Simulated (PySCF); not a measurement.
An unknown is described by computed data only.

Formula: C6H9F3P; charge +1.

* UV, first state: lowest singlet excitation: 6.07 eV (204 nm, f = 0.045) [TDDFT CAM-B3LYP/def2-SVPD]
* Valence photoelectron: vertical ionisation energy: 14.40 eV [ΔSCF CAM-B3LYP/def2-SVPD]
* 1H NMR: chemical shifts (computed TMS as zero) by class: 7.22 (1 H), 6.89 (1 H), 6.42 (1 H), 6.03 (1 H), 2.68 (1 H), 2.55 (1 H), 1.65 (3 H) ppm [GIAO KT2/pcSseg-1]
* NMR, other nuclei: isotropic shieldings of nuclei other than C and H, by class: 211 (1 F), 245 (1 F), 372 (1 F), 339 (1 P) ppm [GIAO KT2/pcSseg-1]
* UV, strongest line: among the 10 lowest singlet transitions: S4 at 7.21 eV (172 nm, f = 0.309) [TDDFT CAM-B3LYP/def2-SVPD]
* 13C NMR: chemical shifts (computed TMS as zero) by class: 162.7 (1 C), 151.6 (1 C), 109.7 (1 C), 109.5 (1 C), 16.4 (1 C), 8.1 (1 C) ppm [GIAO KT2/pcSseg-1]
* Rotational structure: rotational constants A, B, C: 1.599, 0.759, 0.560 GHz [PBE0-D3(BJ)/def2-SVP]
* Polarisability: 93.6 au [CAM-B3LYP/def2-SVPD]
* Triplet: lowest triplet excitation (Tamm–Dancoff): 4.02 eV [TDA CAM-B3LYP/def2-SVPD]

The electronic properties come from PySCF, for the isolated species, density fitting. Levels stand in brackets. One conformer (not necessarily the lowest) at the PBE0-D3(BJ)/def2-SVP geometry, without solvent, vibrations or thermal averaging. NMR classes are plain means over equivalent atoms (diastereotopic ones count apart unless rotation or inversion swaps them), as if these changed places fast.

**Question.** Propose a structure and show how it fits.

**Answer.** Numbering: `[CH2:1]=[CH:2][P@@H+:3]([CH2:4][CH3:5])[C:6]([F:7])=[C:8]([F:9])[F:10]`. 6 carbons fall into 6 classes; from least to most shielded: =CF2 carbon [C8] (162.7 ppm), terminal =CH2 carbon [C1] (151.6 ppm), vinylic C–F carbon [C6] (109.7 ppm), alkene CH carbon [C2] (109.5 ppm), sp3 carbon bound to phosphorus [C4] (16.4 ppm), methyl carbon [C5] (8.1 ppm). Hydrogen classes from least to most shielded: 1 H on a terminal =CH2 carbon, C1 (7.22 ppm), 1 H on a terminal =CH2 carbon, C1 (6.89 ppm), 1 H on a phosphonium phosphorus, P3 (6.42 ppm), 1 H on an alkene CH carbon, C2 (6.03 ppm), 1 H on an sp3 carbon bound to phosphorus, C4 (2.68 ppm), 1 H on an sp3 carbon bound to phosphorus, C4 (2.55 ppm), 3 H on a methyl carbon, C5 (1.65 ppm, a mean of values up to 1.1 ppm apart in this geometry). The other shieldings belong to: 211 ppm, vinyl fluorine [F9]; 245 ppm, vinyl fluorine [F10]; 372 ppm, vinyl fluorine [F7]; 339 ppm, phosphonium phosphorus [P3]. S1 is mainly HOMO→LUMO (weight 0.74); the largest Löwdin shares of the orbital it empties are 0.33 on the vinylic C–F carbon, 0.22 on the =CF2 carbon, 0.16 on a vinyl fluorine and 0.09 on a vinyl fluorine, of the orbital it fills 0.34 on the terminal =CH2 carbon, 0.23 on the alkene CH carbon, 0.12 on the phosphonium phosphorus and 0.06 on the =CF2 carbon. The optimised geometry has point group C1 and is an asymmetric top. Structure: `C=C[P@@H+](CC)C(F)=C(F)F`. The assignments are read from this structure; whether some other isomer fits the data as well wasn't checked. The mirror image fits equally.

The values belong to the conformer `[CH2:1]=[CH:2][P@@H+:3]([CH2:4][CH3:5])[C:6]([F:7])=[C:8]([F:9])[F:10]`: C1–C2–P3–C4 122°, C2–P3–C4–C5 -58°, C2–P3–C6–F7 -113°.

Wall time of the runs with 19 atoms in the input: KT2/pcSseg-1 NMR shielding, 62 s; PBE0-D3(BJ)/def2-SVP geometry optimisation, 4.2 min; TDDFT CAM-B3LYP/def2-SVPD, 11 min. They ran on one thread of Arm Neoverse V1. This isn't a like-for-like benchmark. The hosts were shared with other jobs, which can slow a run.
